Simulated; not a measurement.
`NB[SiH2]N` + `O=CO` → `N[SiH2]OC=O` + `BN`  (cleavage of the Si–B bond)

Gas-phase electronic energies from the program, PBE0-D4/def2-TZVP geometries. CBS: MP2 limit from def2 TZ/QZ plus the TZ coupled-cluster correction, frozen cores. This one scheme is used for every species. DFT in def2-TZVPP. B3LYP here is the variant with VWN-RPA as its local correlation; programs differ in this. Each species was taken in one conformer, which may not be the lowest.

`NB[SiH2]N`:

Z-matrix (Å, degrees):
```
Si
B 1 2.022
N 1 1.737 2 116.7
H 1 1.493 2 110.1 3 120.1
H 1 1.499 2 108.9 3 -122.2
N 2 1.388 1 120.3 3 126.2
H 2 1.202 1 122.7 3 -53.2
H 3 1.008 1 118.8 2 -54.1
H 3 1.008 1 117.6 2 82.2
H 6 1.007 2 123.6 1 179.6
H 6 1.007 2 123.1 1 0.3
```

`O=CO`:

Cartesian coordinates in Å:
```
O -0.370 0.862 0.951
C 0.186 0.373 0.014
O -0.047 -0.851 -0.466
H 0.967 0.864 -0.584
H -0.738 -1.249 0.085
```

`N[SiH2]OC=O`:

```xyz
10

N     0.169   -0.316    1.978
Si    0.051   -0.596    0.309
O    -0.080    0.893   -0.515
C    -0.183    0.886   -1.838
O    -0.193   -0.103   -2.516
H     1.025    0.002    2.401
H    -0.635   -0.072    2.532
H    -1.187   -1.356    0.042
H     1.293   -1.246   -0.153
H    -0.260    1.907   -2.241
```

`BN`:

Cartesian coordinates in Å:
```
B 0.305 0.388 -0.471
N -0.314 -0.399 0.485
H 1.419 0.779 -0.269
H -0.289 0.658 -1.475
H -1.247 -0.762 0.381
H 0.126 -0.664 1.350
```

| level | ΔE (kJ/mol) | difference from CCSD(T)/CBS |
| --- | --- | --- |
| PBE0-D4 | -114.6 | 15.6 |
| B3LYP-D4 | -128.9 | 1.3 |
| ωB97M-V | -132.3 | -2.1 |
| PBE | -106.3 | 23.9 |
| PBE0 | -114.3 | 15.9 |
| SCS-MP2/def2-TZVPP | -138.3 | -8.1 |
| CCSD/def2-TZVPP | -131.8 | -1.6 |
| CCSD(T)/def2-TZVPP | -129.5 | 0.7 |
| MP2/CBS(def2) | -137.5 | -7.3 |
| CCSD/CBS(def2) | -132.5 | -2.3 |
| CCSD(T)/CBS | -130.2 | 0 |

Largest T1 diagnostic among the species: 0.016.

In def2-TZVPP, CCSD(T) changes the Hartree–Fock value by +20.0 kJ/mol (the triples alone add +2.3 kJ/mol) and MP2 changes it by +12.7 kJ/mol. From PBE to PBE0 (25 % exact exchange), in def2-TZVPP and without D4, ΔE moves by −8.0 kJ/mol.

CCSD(T)/CBS has its own doubt, a few kJ/mol and more with outer-core shells, so smaller differences from it don't rank the levels.

Wall times of runs on species here (5 to 11 atoms): PBE0-D4/def2-TZVPP single point (4 runs), 0.65 to 2.9 s each on 2 to 4 threads; B3LYP-D4/def2-TZVPP single point (4 runs), 0.8 to 4.5 s each on 2 to 4 threads; B97M-V/def2-TZVPP single point (3 runs), 1.8 to 12 s each on 2 threads; PBE0-D4/def2-TZVP relaxation (4 runs), 3.3 to 48 s each on 2 to 4 threads; CCSD(T)/def2-TZVPP single point (4 runs), 2.1 s to 5.9 min each on 2 to 4 threads; PBE0-D4/def2-TZVP vibrational analysis (3 runs), 9 s to 2.1 min each on 2 threads. They ran on various AMD EPYC, Arm Neoverse and Intel Xeon processors (where recorded). Some hosts were shared, so the times are rough. The program was a development build.
